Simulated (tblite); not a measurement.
Calculated harmonic vibrations of the isolated species, GFN2-xTB (tblite), most abundant isotopes, no scaling. Against measured fundamentals such values can be off by several per cent, at times by over 20. Modes of hydrogen on phosphorus can be 10 to 20 % off. One conformer each. Open shells enter through the occupations alone, without spin polarisation, and single modes of such species can be off by tens of per cent. Thermal functions are those of the rigid rotor and harmonic oscillator, without mixing of conformers.

Problem. Order these by their heat capacity Cp at 298.15 K, highest first (cal/(mol K)).
A. `S(c1cnccc1)C`
B. `CCN([PH-])CC`
C. `CC(C)C[Si](P)(P)Cl`
D. `[CH2][C@H](C)CCC=C` [radical]
E. `CC[C@@](C)(OC)C(=O)F`
F. `CCN(CC)/P=C\F`
G. `C1N[C@@H](CC1)C=C`

Solution. C (48.6), E (40.5), F (38.3), D (36.1), B (31.8), A (30.5), G (28.5).

| SMILES | atoms | mass (u) | symmetry number | modes under 300 cm⁻¹ | ZPE (kcal/mol) | S translation (cal/(mol K)) | S rotation | S vibration | S spin | S | Cp |
| --- | --- | --- | --- | --- | --- | --- | --- | --- | --- | --- | --- |
| CC(C)C[Si](P)(P)Cl | 21 | 186.00 | 1 | 12 | 99.3 | 41.6 | 31.1 | 47.2 | 0.0 | 119.8 | 48.6 |
| CC[C@@](C)(OC)C(=O)F | 20 | 134.07 | 1 | 9 | 102.0 | 40.6 | 28.9 | 32.1 | 0.0 | 101.6 | 40.5 |
| CCN(CC)/P=C\F | 19 | 135.06 | 1 | 9 | 97.4 | 40.6 | 29.2 | 32.3 | 0.0 | 102.1 | 38.3 |
| [CH2][C@H](C)CCC=C | 20 | 97.10 | 1 | 7 | 110.1 | 39.7 | 28.1 | 28.0 | 1.4 | 97.2 | 36.1 |
| CCN([PH-])CC | 17 | 104.06 | 1 | 7 | 89.7 | 39.9 | 27.7 | 21.7 | 0.0 | 89.3 | 31.8 |
| CSc1cccnc1 | 15 | 125.03 | 1 | 4 | 71.3 | 40.4 | 28.6 | 18.7 | 0.0 | 87.7 | 30.5 |
| C=C[C@@H]1CCCN1 | 18 | 97.09 | 1 | 4 | 99.9 | 39.7 | 27.3 | 17.1 | 0.0 | 84.1 | 28.5 |

Entropies and Cp are for 298.15 K and 1 bar.

Time and hardware: 4 of the runs behind this (GFN2-xTB harmonic vibrations; inputs of 15 to 21 atoms) took 0.36 to 2.3 s of wall time each, on one thread of various Arm Neoverse and Intel Xeon processors. The hosts were shared with other jobs, which can slow a run.
